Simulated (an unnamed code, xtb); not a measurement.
**Relative energy of two structures of CHClSi2**

We compare a, a singlet given by its coordinates, with b, a singlet given by its coordinates. Both are isolated molecules in the gas phase, relaxed with r2SCAN-D4/def2-SVP.

a (Å):

```json
{"atom": "C", "x (Å)": "0.4105", "y (Å)": "0.2312", "z (Å)": "0.8982"}
{"atom": "Cl", "x (Å)": "-0.1211", "y (Å)": "-1.4509", "z (Å)": "-1.4471"}
{"atom": "Si", "x (Å)": "-1.2113", "y (Å)": "-0.2016", "z (Å)": "0.2960"}
{"atom": "Si", "x (Å)": "1.5419", "y (Å)": "-0.9712", "z (Å)": "0.2243"}
{"atom": "H", "x (Å)": "0.6024", "y (Å)": "0.8342", "z (Å)": "1.7960"}
```

Close contacts (Å): C1–Si3 1.78, C1–Si4 1.78, Cl2–Si3 2.41, Cl2–Si4 2.41, C1–H5 1.10.

b (Å):

| atom | x (Å) | y (Å) | z (Å) |
| --- | --- | --- | --- |
| C | 0.1357 | -0.2232 | -0.2632 |
| Cl | 2.6879 | -0.7953 | 1.3436 |
| Si | -1.2889 | 0.3421 | -1.0429 |
| Si | 1.2149 | 0.6921 | 0.9661 |
| H | 0.5250 | -1.2390 | -0.4594 |

Close contacts (Å): C1–Si3 1.72, C1–Si4 1.87, Cl2–Si4 2.13, C1–H5 1.11.

Energies in hartree; the thermal terms are from r2SCAN-D4/def2-SVP harmonic frequencies (ideal gas, rigid rotor, one conformer each, 298.15 K, 1 atm) and include the zero-point energy:

```
                                a            b
E, CCSD(T)/def2-TZVP  −1076.421573  −1076.405282
   zero-point energy      0.016872      0.015619
        H(298 K) − E      0.023026      0.022221
        G(298 K) − E     −0.012722     −0.015083
```

Q: Work out ΔE, ΔE₀, ΔH and ΔG for a → b in kJ/mol (1 Eh = 2625.50 kJ/mol) and the equilibrium ratio [b]/[a].

A: 1. ΔE = −1076.405282 − (−1076.421573) = +0.016291 Eh = +42.77 kJ/mol.
2. ΔE₀ = ΔE + ΔZPE = +0.016291 + (−0.001253) Eh = +39.48 kJ/mol.
3. ΔH = ΔE + (−0.000805) Eh = +40.66 kJ/mol.
4. ΔG = ΔE + (−0.002361) Eh = +36.57 kJ/mol, so ΔS = (ΔH − ΔG)/T = +13.7 J/(mol K).
5. kT = 0.9442 mEh, so K = [b]/[a] = exp(−ΔG/kT) = exp(−14.75) ≈ 3.9 × 10^−7.

Structure a is favoured at this temperature. An error of 4 kJ/mol in ΔG would change K by a factor of 5. Mirror images and further conformers aren't counted.

Other levels gave ΔE = +45.4 (r2SCAN-D4/def2-SVP); +26.7 (HF/def2-TZVP); +49.5 (MP2/def2-TZVP) kJ/mol. The correlated steps freeze 16 core orbitals. Programs: unnamed code.
